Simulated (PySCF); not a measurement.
Compound: trimethyl phosphate, C3H9O4P.
Numbering: `[CH3:1][O:2][P:3](=[O:4])([O:5][CH3:6])[O:7][CH3:8]` (hydrogens: H9, H10, H11 on C1; H12, H13, H14 on C6; H15, H16, H17 on C8)

Cartesian coordinates in Å at the GFN2-xTB level; atoms count from 1:
```xyz
17
C3H9O4P angstrom
C      2.3191   -1.1228    0.0569
O      1.0087   -1.0376   -0.4796
P      0.0016    0.0039    0.1858
O      0.0610    0.1005    1.6471
O     -1.4054   -0.4358   -0.4216
C     -2.1290   -1.4502    0.2562
O      0.3163    1.3502   -0.6086
C     -0.2000    2.5605   -0.0785
H      2.9644   -0.3755   -0.4070
H      2.2956   -0.9617    1.1362
H      2.6894   -2.1232   -0.1664
H     -1.8053   -2.4349   -0.0842
H     -3.1821   -1.3029    0.0172
H     -1.9717   -1.3694    1.3333
H     -0.2014    2.5224    1.0123
H      0.4491    3.3637   -0.4264
H     -1.2173    2.7250   -0.4364
```

Computed with PySCF 2.14.0, density-fitted response routines, TDDFT B3LYP/def2-SVPD, vertical, gas phase, core orbitals frozen in the response.

Transition dipole moments from the ground state, in atomic units and in the frame of the coordinates above (overall signs are arbitrary), for the states with f of 0.002 or more among the lowest 8:

```json
{"state": "S1", "E (hartree)": "0.2817", "μx": "-0.398", "μy": "0.101", "μz": "0.010"}
{"state": "S2", "E (hartree)": "0.2818", "μx": "0.100", "μy": "0.398", "μz": "-0.031"}
{"state": "S6", "E (hartree)": "0.3100", "μx": "-0.008", "μy": "-0.014", "μz": "-0.240"}
{"state": "S7", "E (hartree)": "0.3128", "μx": "-0.155", "μy": "0.112", "μz": "-0.001"}
{"state": "S8", "E (hartree)": "0.3129", "μx": "-0.117", "μy": "-0.154", "μz": "0.014"}
```

(1) What oscillator strength does each state have?

(2) Label these states by symmetry in C3.

(3) Which bond between heavy atoms lies closest to the direction of the S6 transition dipole?

(4) What peak molar absorption coefficient would the strongest computed level give as a lone Gaussian band 0.4 eV wide at half height?

Results:

(1) f = (2/3) ΔE |μ|² with ΔE in hartree (27.2114 eV).

```csv
state,|μ|² (au),|μ| (D),f
S1,0.169,1.04,0.032
S2,0.169,1.05,0.032
S6,0.058,0.61,0.012
S7,0.037,0.49,0.008
S8,0.038,0.49,0.008
```

(2) The ground state is totally symmetric, so the direction of μ fixes the label. Polarised along the main axis, so A: S6. Polarised across the main axis, so E: S1, S2, S7 and S8.

(3) P3–O4, at 1° from it; next P3–O7, O2–P3 and P3–O5 at 64°.

(4) ε(max) = 2.175×10⁸ f / FWHM, with the width in cm⁻¹. S1/S2 (f summed): 2.175×10⁸ × 0.0635 / 3226 ≈ 4300 L mol⁻¹ cm⁻¹.

S1/S2 and S7/S8 coincide within about 0.01 eV; within a degenerate level the directions of the single components are arbitrary.

One conformer stands for the species.

Cost: the TDDFT B3LYP/def2-SVPD run behind this (17 atoms in its input) took 41 s on one thread (processor not recorded).
